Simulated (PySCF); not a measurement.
The dipole of `C/C=C(/C(=O)F)C(C)(C)C` from its density and from atomic charges.

Coordinates (GFN2-xTB, Å) and charges (e) from the PBE0/pcSseg-1 density (PySCF):

```
atom       x       y       z  Mulliken      IAO  Hirshfeld  ESP-fitted
  C1   2.560  -0.444   0.436   -0.2018  -0.4308    -0.1085     -0.5702
  C2   1.733   0.659  -0.130   -0.1286  -0.0905    -0.0092     +0.2037
  C3   0.404   0.772  -0.296   -0.2559  -0.0833    -0.0115     -0.6350
  C4  -0.046   1.972  -1.015   +0.6673  +0.5940    +0.2326     +0.7805
  O5  -1.036   2.177  -1.634   -0.3578  -0.3942    -0.2035     -0.4809
  F6   0.872   2.998  -0.956   -0.2922  -0.3045    -0.0989     -0.2860
  C7  -0.716  -0.204   0.056   -0.5890  +0.0492    +0.0288     +0.9273
  C8  -1.199  -0.866  -1.242   -0.1362  -0.4179    -0.1244     -0.6527
  C9  -1.874   0.564   0.711   -0.1585  -0.4224    -0.1263     -0.6301
 C10  -0.292  -1.301   1.036   -0.1545  -0.4101    -0.1161     -0.6724
 H11   2.284  -0.670   1.462   +0.1451  +0.1630    +0.0535     +0.1812
 H12   2.445  -1.354  -0.150   +0.1461  +0.1610    +0.0539     +0.1757
 H13   3.610  -0.162   0.418   +0.1335  +0.1559    +0.0527     +0.1650
 H14   2.330   1.486  -0.494   +0.1259  +0.1680    +0.0400     +0.1107
 H15  -1.997  -1.572  -1.020   +0.1067  +0.1361    +0.0410     +0.1392
 H16  -0.384  -1.405  -1.722   +0.1031  +0.1338    +0.0341     +0.1521
 H17  -1.581  -0.123  -1.935   +0.1389  +0.1557    +0.0330     +0.1728
 H18  -1.525   1.097   1.593   +0.1082  +0.1362    +0.0349     +0.1407
 H19  -2.648  -0.136   1.018   +0.1087  +0.1372    +0.0416     +0.1348
 H20  -2.322   1.276   0.026   +0.1433  +0.1543    +0.0316     +0.1723
 H21  -1.167  -1.893   1.297   +0.1172  +0.1417    +0.0436     +0.1520
 H22   0.439  -1.973   0.600   +0.1132  +0.1329    +0.0379     +0.1577
 H23   0.104  -0.872   1.952   +0.1173  +0.1345    +0.0387     +0.1616
```

**Question.** Compute μ = Σ q r for each scheme (1 e·Å = 4.803 D) and compare with the dipole of the full density.

**Answer.** The full density gives (1.78, -2.99, 1.83) D, 3.93 D in size; dipole vectors point from the negative to the positive end.

| scheme | μx | μy | μz | size (D) | share of the full size (%) | angle to the full dipole (°) |
| --- | --- | --- | --- | --- | --- | --- |
| Mulliken | 1.44 | -4.33 | 2.01 | 4.99 | 127 | 12 |
| IAO | 1.58 | -3.50 | 1.87 | 4.27 | 109 | 6 |
| Hirshfeld | 1.62 | -1.72 | 1.23 | 2.67 | 68 | 11 |
| ESP-fitted | 1.78 | -3.03 | 1.85 | 3.97 | 101 | 0 |

**Question.** Which set comes closest?

**Answer.** Length of the difference vector: ESP-fitted 0.05 D, IAO 0.55 D, Mulliken 1.39 D, Hirshfeld 1.41 D. Closest: ESP-fitted. ESP charges are fitted to the potential around the molecule, whose slowest-falling term is the dipole's. The schemes that divide the density aren't constrained to reproduce the dipole.

**Question.** What is left for the Hirshfeld atoms' own dipoles?

**Answer.** The Hirshfeld atoms' densities add up to the full density, so μ = Σ q r + Σ (atomic dipoles). The atomic dipoles sum to (1.78, -2.99, 1.83) − (1.62, -1.72, 1.23) = (0.16, -1.27, 0.60) D, 1.41 D in size.

**Question.** With the origin at the mean of the coordinates, (0.000, 0.001, 0.000) Å, which are the largest single terms, by size, of the IAO dipole along the direction of the full one?

**Answer.** C4 -5.69, O5 +5.46, C1 -3.52, F6 +3.41, C10 -2.64 D; all 23 atoms together +4.25 D. The single terms depend on the origin, their sum doesn't.

**Question.** Give the size of the full dipole in other units.

**Answer.** 3.93 D = 1.546 au = 0.818 e·Å = 13.11 × 10⁻³⁰ C·m.

The structure is a single GFN2-xTB conformer in the gas phase; no vibrational or solvent corrections.

The values belong to the conformer `[CH3:1]/[CH:2]=[C:3](/[C:4](=[O:5])[F:6])[C:7]([CH3:8])([CH3:9])[CH3:10]`: C2–C3–C4–O5 156°, C2–C3–C7–C8 -104°.

Timing: the PBE0/pcSseg-1 NMR shielding run behind this (23 atoms in its input) needed 2.3 min of wall time on one thread (processor not recorded).
